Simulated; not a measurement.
Species: Ra IV. Configuration: [Hg] 6p5. All-electron calculation, scalar-relativistic Kohn-Sham, LDA (Slater exchange, Perdew-Wang correlation), spin-unpolarised, spherical densities, point nucleus. Program: a radial shooting solver on a logarithmic mesh with Libxc functionals.

Normalised radial functions P(r) = r R(r), r in bohr:

| r | 4f | 5p | 6s |
|---|---|---|---|
| 0.001029 | 0.0000 | 0.0045 | 0.0560 |
| 0.001597 | 0.0000 | 0.0091 | 0.0737 |
| 0.0025 | 0.0000 | 0.0186 | 0.0937 |
| 0.003882 | 0.0000 | 0.0371 | 0.1111 |
| 0.006075 | 0.0000 | 0.0732 | 0.1170 |
| 0.009433 | 0.0002 | 0.1362 | 0.0954 |
| 0.01465 | 0.0011 | 0.2326 | 0.0286 |
| 0.02293 | 0.0053 | 0.3418 | -0.0843 |
| 0.0356 | 0.0232 | 0.3633 | -0.1743 |
| 0.05572 | 0.0918 | 0.1263 | -0.1033 |
| 0.08651 | 0.2974 | -0.3484 | 0.1527 |
| 0.1354 | 0.7675 | -0.4600 | 0.2125 |
| 0.2102 | 1.3982 | 0.3223 | -0.2083 |
| 0.3264 | 1.6648 | 0.6906 | -0.2444 |
| 0.5109 | 1.1686 | -0.5583 | 0.4381 |
| 0.7933 | 0.4315 | -1.3166 | 0.1755 |
| 1.242 | 0.0648 | -0.6197 | -0.8150 |
| 1.928 | 0.0030 | -0.0868 | -0.7722 |
| 3.018 | 0.0000 | -0.0025 | -0.2064 |
| 4.686 | 0.0000 | 0.0000 | -0.0137 |

4f: eigenvalue -297.60 eV, 0 radial nodes, <r> = 0.388 bohr, 90 % of the charge inside 0.606 bohr. 5p: eigenvalue -184.22 eV, 3 radial nodes at r = 0.0633, 0.182, 0.434 bohr, <r> = 0.825 bohr, 90 % of the charge inside 1.18 bohr. 6s: eigenvalue -58.731 eV, 5 radial nodes at r = 0.0166, 0.0678, 0.174, 0.387, 0.856 bohr, <r> = 1.64 bohr, 90 % of the charge inside 2.33 bohr.

Run time: the run behind this needed 0.21 s on one thread (processor not recorded).
